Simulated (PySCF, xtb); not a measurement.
C₄H₂ClF, SMILES C#C/C=C(\F)Cl.

GFN2-xTB run with xtb at its own geometry gives an orbital gap of 3.78 eV and a dipole moment of 1.77 D.

Coordinates come from a B3LYP-D3(BJ)/def2-SVP optimisation. The structure was generated by enumeration; whether it is a known compound was not checked.

Task: What does CAM-B3LYP/def2-TZVP in PySCF give? (Estimate from the structure and the level; the computed values follow.)

Result: gap 8.22 eV (levels -8.35 and -0.13 eV), dipole 0.93 D.
